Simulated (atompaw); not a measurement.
# LDA (PW92) PAW (atompaw) dataset for Au (Z = 79), scalar-relativistic all-electron reference.

atompaw 4.2.0.5 input, output lines left out:

```
Au 79
LDA-PW scalarrelativistic loggrid 2001 logderivrange -10 5 376
6 6 5 4 0 0
6 1 0
5 2 9
0 0 0
c
c
c
c
v
v
c
c
c
v
v
c
c
v
v
3
1.90 1.55 1.25 1.65
n
n
y
0.8
n
y
-3.95
n
custom polynom2 7 10 vanderbiltortho sinc
4 0 troulliermartins
1.55
1.90
1.90
1.90
1.90
1.35
0.90
0.90
```

Calculated quality:

```
Ghost test                                               : ghost state, extra bound levels that the all-electron valence spectrum of the same l lacks: s at -1.22 eV (other channels not judged); a true bound ghost makes a file unfit for plane-wave use (spherical-Bessel basis up to 400 Ry, 20 bohr box)
Lowest eigenvalue of the overlap operator                : 0.49 (d channel)
Overlap eigenvalues printed by atompaw (projector basis) : 0.00506, 0.592, 1.25, 2.08, 37.8, 1.12e+03, 2.69e+03, 8.42e+03
Share of each valence orbital outside the PAW sphere     : 5s 1 %, 6s 81 %, 5p 3 %, 6p 96 %, 5d 25 %, 4f 0 %
```

Generation and tests took about 6.8 s on one core of a shared server CPU.
